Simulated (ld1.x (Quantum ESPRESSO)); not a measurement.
**revPBE TM dataset for americium (Am), scalar-relativistic all-electron reference.**

Input for ld1.x (Quantum ESPRESSO) 7.5:

```
&input
   title='Am', zed=95., rel=1, dft='REVPBE', iswitch=3,
   config='[Rn] 5f6 6d1 7s1.5 7p0',
   nld=3, rlderiv=3.65, eminld=-6.0, emaxld=5.0, deld=0.02
 /
 &inputp
   pseudotype=2, tm=.true., lloc=1,
   nlcc=.false.,
   file_pseudopw='Am.UPF', file_wfcaegen='ae.wfc', file_wfcncgen='nc.wfc', file_beta='beta', file_chi='chi'
 /
3
6S  1  0   2.00   0.00  2.10  2.10  0.0
6D  3  2   1.00   0.00  3.35  3.35  0.0
6P  2  1   6.00   0.00  2.85  2.85  0.0
 &test
   configts(1)='6s2 6p6 6d1 7s1.5 7p0'
 /
```

Command:

```bash
ld1.x < Am.in > Am.out
```

The program printed (shortened: banner, matrices, multipoles, cross overlaps and the repeated all-electron block are left out):

```
[... start of the log left out ...]
     ------------------------ End of All-electron run ------------------------

     --------------------- Generating NC pseudopotential ---------------------

      Generating local pot.: lloc=1, matching radius rcloc =   2.8500

      Wfc   6S  rcut= 2.109  Using Troullier-Martins method

      Wfc   6D  rcut= 3.391  Using Troullier-Martins method

     ------------------- End of pseudopotential generation -------------------

     Computing logarithmic derivative in   3.63240

       Warning: n=1, l=0 expected 0 nodes, found 1
       Setting wfc to zero for this iteration
       (This warning will only be printed once per wavefunction)

       Warning: n=3, l=2 expected 0 nodes, found 1
       Setting wfc to zero for this iteration
       (This warning will only be printed once per wavefunction)

       Warning: n=2, l=0 expected 1 nodes, found 2
       Setting wfc to zero for this iteration
       (This warning will only be printed once per wavefunction)

       Warning: n=2, l=1 expected 0 nodes, found 1
       Setting wfc to zero for this iteration
       (This warning will only be printed once per wavefunction)

 %%%%%%%%%%%%%%%%%%%%%%%%%%%%%%%%%%%%%%%%%%%%%%%%%%%%%%%%%%%%%%%%%%%%%%%%%%%%%%
     Error in routine run_pseudo (1):
     Errors in PS-KS equation
 %%%%%%%%%%%%%%%%%%%%%%%%%%%%%%%%%%%%%%%%%%%%%%%%%%%%%%%%%%%%%%%%%%%%%%%%%%%%%%

     stopping ...
```

The run stopped because the pseudo-atom solver did not find the valence states with the expected number of nodes, which is the usual sign of a ghost state.

The run took about 0.67 s on one core of a shared server CPU.
